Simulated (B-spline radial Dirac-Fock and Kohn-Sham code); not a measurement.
# Form factor and incoherent scattering function of Ds⁷⁰⁺

System: the Ds⁷⁰⁺ ion, [Kr] 4d4 (predicted ground configuration).

Method: Dirac-Fock orbitals of the configuration average with a finite nucleus. Computed with a B-spline atomic structure program. f₀ is the Fourier transform of the spherical electron density, S the Waller-Hartree incoherent function, and s = sin θ/λ.

| s (Å⁻¹) | f₀ | S |
| --- | --- | --- |
| 0 | 40.000 | 0.000 |
| 0.07 | 39.963 | 0.034 |
| 0.08 | 39.951 | 0.045 |
| 0.1 | 39.924 | 0.070 |
| 0.12 | 39.890 | 0.100 |
| 0.14 | 39.851 | 0.136 |
| 0.16 | 39.805 | 0.178 |
| 0.19 | 39.726 | 0.250 |
| 0.22 | 39.633 | 0.334 |
| 0.26 | 39.489 | 0.465 |
| 0.3 | 39.322 | 0.615 |
| 0.36 | 39.030 | 0.876 |
| 0.42 | 38.689 | 1.177 |
| 0.49 | 38.234 | 1.576 |
| 0.57 | 37.642 | 2.086 |
| 0.68 | 36.716 | 2.868 |
| 0.79 | 35.677 | 3.721 |
| 0.93 | 34.226 | 4.875 |
| 1.09 | 32.443 | 6.241 |
| 1.28 | 30.240 | 7.865 |
| 1.51 | 27.579 | 9.768 |
| 1.77 | 24.742 | 11.790 |
| 2.08 | 21.763 | 14.007 |

f₀ starts at the number of electrons, 40. The sum of ⟨r²⟩ over the electrons is 1.037 bohr².
